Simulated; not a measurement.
Question: These are the eigenvalues of the occupied orbitals of an atom or ion with whole-number occupations (hartree). All-electron calculation, Dirac Kohn-Sham, LDA (Slater exchange, Perdew-Wang correlation), spin-unpolarised, spherical densities, finite nucleus; Fermi nuclear charge, rms radius of each element as measured or else 0.836 A^(1/3) + 0.57 fm. Program: a radial shooting solver on a logarithmic mesh with Libxc functionals.

| orbital | eigenvalue |
|---|---|
| 1s1/2 | -4028.333 |
| 2s1/2 | -747.3222 |
| 2p1/2 | -721.0303 |
| 2p3/2 | -595.0175 |
| 3s1/2 | -188.1804 |
| 3p1/2 | -176.0504 |
| 3p3/2 | -147.1953 |
| 3d3/2 | -127.4929 |
| 3d5/2 | -121.5653 |
| 4s1/2 | -48.18632 |
| 4p1/2 | -42.73104 |
| 4p3/2 | -35.28419 |
| 4d3/2 | -26.45684 |
| 4d5/2 | -25.07862 |
| 4f5/2 | -13.48768 |
| 4f7/2 | -13.13622 |
| 5s1/2 | -11.57547 |
| 5p1/2 | -9.48733 |
| 5p3/2 | -7.76789 |
| 5d3/2 | -4.69645 |
| 5d5/2 | -4.44322 |
| 6s1/2 | -2.87868 |
| 6p1/2 | -2.25981 |
| 6p3/2 | -1.94674 |

Which element is it, and in what charge state? The configuration may be excited. Open shells, if any, are shared by 2j + 1.

Answer: Z = 90, thorium, charge +4: Th4+ in [Rn]. The list shows which subshells hold electrons but not how many an open one holds; the 1s level, -4028.3 hartree, gives Z - s = 89.8 by -(Z - s)^2/2, which with screening and relativity narrows Z to a few neighbours, and the depths of the outer levels then fix element, charge and occupations together.

The run behind this needed 0.21 s of wall time on one thread (processor not recorded).
